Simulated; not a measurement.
The zirconium ion Zr+, 39 electrons, occupied as [Ar] 3d10 4s2 4p5 4d2 5s1 4f1 (not the ground configuration).

Method: non-relativistic Kohn-Sham, SOGGA, spin-polarised, spherical densities, point nucleus; open shells are filled with parallel spins first (spin-orbit coupling, left out, can overturn this in heavy ions); relativity is left out, which matters for an element this heavy; computed with a radial shooting solver on a logarithmic mesh with Libxc functionals.

Energy parts (Ry):
| part | energy |
|---|---|
| total | -7073.05955 |
| kinetic | 7069.64961 |
| electron-nucleus | -16804.76812 |
| Hartree | 2880.46031 |
| exchange-correlation | -218.40135 |

Orbitals (lengths in bohr, moments of r in powers of bohr; r(90%) holds 90 % of the orbital's charge):
orbital	occ.	eigenvalue (Ry)	r(90%)
1s up	1	-1280.898	0.0679
1s down	1	-1280.886	0.0679
2s up	1	-175.8645	0.258
2s down	1	-175.8405	0.258
2p up	3	-161.3203	0.234
2p down	3	-161.2969	0.234
3s up	1	-29.78078	0.695
3s down	1	-29.75666	0.695
3p up	3	-24.31747	0.707
3p down	3	-24.29037	0.706
3d up	5	-14.34961	0.725
3d down	5	-14.31617	0.724
4s up	1	-5.06070	1.78
4s down	1	-4.86846	1.77
4p up	3	-3.56687	1.99
4p down	2	-3.36509	1.98
4d up	2	-1.34330	2.86
4d down	0	-1.13006	2.87
5s up	1	-1.04832	4.46
4f up	1	-0.18983	11.2

The highest occupied level is 4f up at -2.583 eV. The configuration is held as typed, so some empty levels lie below it. Virial ratio -V/T = 2.00048. Summed over all electrons, <r^2> = 100.5 bohr^2, which gives a Langevin (diamagnetic) susceptibility term of -79.6 x 10^-6 cm^3/mol. Spin moment in Bohr magnetons: 5. The electron density at the nucleus is 4.448e+04 e/bohr^3. The spin density at the nucleus is 7.627 e/bohr^3 (1s -0.154, 2s -0.141, 3s 0.077, 4s -0.904, 5s 8.749). The density falls to 0.001 e/bohr^3 at r = 4.47 bohr.

Time and hardware: the run behind this took 0.22 s of wall time on one thread (processor not recorded).
